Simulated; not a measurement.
Series BMe2X: PBE-D4/def2-TZVP single points on relaxed structures, gas phase. Core potentials for I, no spin–orbit coupling. Binding counts from free atoms in the multiplicity of their measured ground term, without zero-point energy. A dash marks a value that wasn't run or was left out as unsound. The structures are stationary points that may keep the symmetry of their start. Remarks come from the PBE and PBE0 runs and from stability tests at other levels; not every state was tested. HOMO above LUMO (over both spins in singlets and doublets, within one spin in higher multiplets; at PBE or PBE0), or a gap under 0.15 eV within one spin, warns that the state may not be the lowest or that an electron is smeared out.

```
                 species  atoms    state            geometry  HOMO (eV)  LUMO (eV)  gap (eV)  vertical IE (eV)  vertical triplet (eV)  binding per atom (eV)  point group (within 0.1 Å)                                                                                                            remarks
        BMe2Br (C2H6BBr)     10  singlet    PBE0-D4/def2-SVP      -6.58      -1.85      4.73              9.83                   4.81                   3.96                          C2                                                                                                                  –
          BMe2F (C2H6BF)     10  singlet  r2SCAN-D4/def2-SVP      -7.18      -0.96      6.21             10.65                   5.86                   4.23                           –                                                                                                                  –
           BMe2H (C2H7B)     10  singlet    PBE-D4/def2-TZVP      -7.24      -1.64      5.60             10.71                   5.24                   3.93                          C2  gap within one spin near zero at PBE or PBE0 (+1 doublet), gap within one spin near zero at PBE or PBE0 (triplet)
        BMe2Cl (C2H6BCl)     10  singlet     PBE-D4/def2-SVP      -6.91      -1.73      5.18             10.18                   5.06                   4.03                          C2                                                                                                                  –
          BMe2I (C2H6BI)     10  singlet    PBE0-D4/def2-SVP      -6.09      -2.06      4.03              9.23                   4.36                   3.89                          C2                                                                                                                  –
       BMe2(CN) (C3H6BN)     11  singlet     PBE-D4/def2-SVP      -7.80      -3.15      4.65             10.90                   4.43                   4.49                          C2                                                                                                                  –
       BMe2(OH) (C2H7BO)     11  singlet    PBE0-D4/def2-SVP      -6.95      -0.34      6.61             10.29                   6.28                   4.19                           –                                                                                                                  –
       BMe2(CCH) (C4H7B)     12  singlet    PBE0-D4/def2-SVP      -6.52      -2.38      4.14              9.61                   3.98                   4.44                          C2                                                                                                                  –
      BMe2(NH2) (C2H8BN)     12  singlet    PBE0-D4/def2-SVP      -6.69       0.06      6.75             10.07                      –                   4.08                           –  gap within one spin near zero at PBE or PBE0 (+1 doublet), gap within one spin near zero at PBE or PBE0 (triplet)
    BMe2(SiH3) (C2H9BSi)     13  singlet     PBE-D4/def2-SVP      -6.43      -2.32      4.11              9.38                   3.63                   3.70                           –                                                                                                                  –
BMe2(CH2SiH3) (C3H11BSi)     16  singlet    PBE0-D4/def2-SVP      -7.10      -1.41      5.69              9.92                   5.38                   3.87                           –  gap within one spin near zero at PBE or PBE0 (+1 doublet), gap within one spin near zero at PBE or PBE0 (triplet)
     BMe2(OEt) (C4H11BO)     17  singlet  r2SCAN-D4/def2-SVP      -6.56      -0.35      6.21              9.57                   5.93                   4.22                           –                                                                                                                  –
    BMe2(PMe2) (C4H12BP)     18  singlet  r2SCAN-D4/def2-SVP      -5.03      -1.64      3.39              7.85                   3.09                   3.98                           –                                                                                                                  –
      BMe2(iPr) (C5H13B)     19  singlet     PBE-D4/def2-SVP      -6.48      -1.28      5.20              9.38                   4.99                   4.14                           –                                                                                                                  –
```

The gap (eV) runs from 3.39 (BMe2(PMe2)) to 6.75 (BMe2(NH2)). The vertical IE (eV) runs from 7.85 (BMe2(PMe2)) to 10.90 (BMe2(CN)). The vertical triplet (eV) runs from 3.09 (BMe2(PMe2)) to 6.28 (BMe2(OH)).

Wall-clock times, where recorded: PBE-D4/def2-TZVP single point (42 runs, 10 to 19 atoms), 0.75 to 13 s each on 2 to 4 threads; PBE0-D4/def2-TZVP single point (14 runs, 10 to 19 atoms), 1.1 to 7.5 s each on 2 to 4 threads; PBE-D4/def2-TZVP relaxation (10 atoms), 6 s on 4 threads; PBE-D4/def2-SVP relaxation (4 runs, 10 to 19 atoms), 3.9 to 14 s each on 4 threads; PBE0-D4/def2-SVP relaxation (6 runs, 10 to 16 atoms), 4.4 to 64 s each on 2 to 4 threads; r2SCAN-D4/def2-SVP relaxation (3 runs, 10 to 18 atoms), 4.2 to 44 s each on 4 threads. They ran on various AMD EPYC, Arm Neoverse and Intel Xeon processors. Launch command of the longest: `dft run in.yaml --threads 2 --pin off --events-out ev --progress --plain --max-ram 32768MiB --backend cpu`. This isn't a like-for-like benchmark. The hosts were shared with other jobs. The program was a development build.
